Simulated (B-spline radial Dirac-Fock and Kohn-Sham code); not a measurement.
**Magnetic form factor of the 5f shell of Pa²⁺**

System: Pa²⁺ in the configuration [Rn] 5f2 6d1, inside a Watson sphere of charge -2 and radius 1.6 Å (a model of the Madelung potential; inside it an electron's potential energy is raised by 18.0 eV).

Calculated with a radial finite-basis atomic code, using relativistic Hartree-Fock (Dirac-Fock) wave functions, averaged over the configuration. ⟨j_K⟩ is the integral of the 5f radial density with the spherical Bessel function j_K(4πsr), s = sin θ/λ.

```tsv
s (Å⁻¹)	⟨j0⟩	⟨j2⟩	⟨j4⟩	⟨j6⟩
0	1.0000	0.0000	0.0000	0.0000
0.04	0.9668	0.0131	0.0001	0.0000
0.06	0.9276	0.0283	0.0005	0.0000
0.07	0.9032	0.0375	0.0009	0.0000
0.09	0.8470	0.0582	0.0021	0.0001
0.11	0.7831	0.0806	0.0043	0.0002
0.14	0.6791	0.1144	0.0093	0.0007
0.18	0.5377	0.1545	0.0194	0.0022
0.23	0.3753	0.1897	0.0358	0.0058
0.29	0.2187	0.2071	0.0576	0.0126
0.36	0.0942	0.1986	0.0803	0.0232
0.46	0.0044	0.1560	0.0996	0.0397
0.58	-0.0228	0.0952	0.1008	0.0553
0.73	-0.0108	0.0382	0.0814	0.0631
0.93	0.0114	0.0029	0.0470	0.0566
1.17	0.0194	-0.0036	0.0168	0.0381
1.48	0.0127	0.0035	0.0009	0.0165
```

Radial moments of the shell: ⟨r²⟩ = 2.883, ⟨r⁴⟩ = 20.41, ⟨r⁶⟩ = 356.8 in powers of bohr.
